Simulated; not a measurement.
Results of a calculation; reference values are marked as such.
Task: The radon ion Rn4+, configuration [Hg] 6p2 (the NIST ground configuration). Level of theory: Dirac Kohn-Sham, PBE, spin-unpolarised, spherical densities, finite nucleus; open shells are shared between the two j in proportion to 2j + 1; Fermi nuclear charge, rms radius 5.6915 fm (a radial shooting solver on a logarithmic mesh with Libxc functionals). Some entries of the table are withheld. Estimate them.

| orbital | occ. | eigenvalue (eV) | r(max) (bohr) | <r^2> (bohr^2) |
|---|---|---|---|---|
| 1s1/2 | 2 | -98399.76 | 0.009127 | 0.0003154 |
| 2s1/2 | 2 | -17938.39 | 0.05366 | 0.004698 |
| 2p1/2 | 2 | -17270.42 | 0.03889 | 0.003278 |
| 2p3/2 | 4 | -14519.95 | 0.04708 | 0.004452 |
| 3s1/2 | 2 | -4431.930 | 0.1511 | 0.03039 |
| 3p1/2 | 2 | -4126.639 | 0.1403 | 0.02747 |
| 3p3/2 | 4 | -3504.564 | 0.1568 | 0.03371 |
| 3d3/2 | 4 | -3005.409 | 0.1212 | (1) |
| 3d5/2 | 6 | -2875.153 | 0.1257 | (2) |
| 4s1/2 | 2 | -1089.791 | 0.3381 | 0.1436 |
| 4p1/2 | 2 | (3) | 0.3347 | 0.1446 |
| 4p3/2 | 4 | (4) | 0.3674 | 0.1741 |
| 4d3/2 | 4 | -579.0882 | 0.3569 | 0.1776 |
| 4d5/2 | 6 | -549.9476 | 0.3666 | 0.1875 |
| 4f5/2 | 6 | (5) | 0.3186 | 0.1936 |
| 4f7/2 | 8 | (6) | 0.3230 | 0.1990 |
| 5s1/2 | 2 | -244.2693 | 0.7208 | 0.6623 |
| 5p1/2 | 2 | -195.2710 | 0.7489 | 0.7390 |
| 5p3/2 | 4 | -162.5170 | 0.8225 | 0.8981 |
| 5d3/2 | 4 | -91.9193 | 0.9190 | 1.251 |
| 5d5/2 | 6 | -87.4234 | 0.9455 | 1.330 |
| 6s1/2 | 2 | -61.7465 | 1.604 | 3.391 |
| 6p1/2 | 0.666667 | -48.5887 | 1.774 | 4.256 |
| 6p3/2 | 1.33333 | -43.2931 | 1.956 | 5.122 |

Result: 
(1) 3d3/2 <r^2> (bohr^2): 0.02553
(2) 3d5/2 <r^2> (bohr^2): 0.02721
(3) 4p1/2 eigenvalue (eV): -954.7950
(4) 4p3/2 eigenvalue (eV): -798.4234
(5) 4f5/2 eigenvalue (eV): -263.6712
(6) 4f7/2 eigenvalue (eV): -256.6266

Cost: the run behind this took 0.16 s of wall time on one thread (processor not recorded).
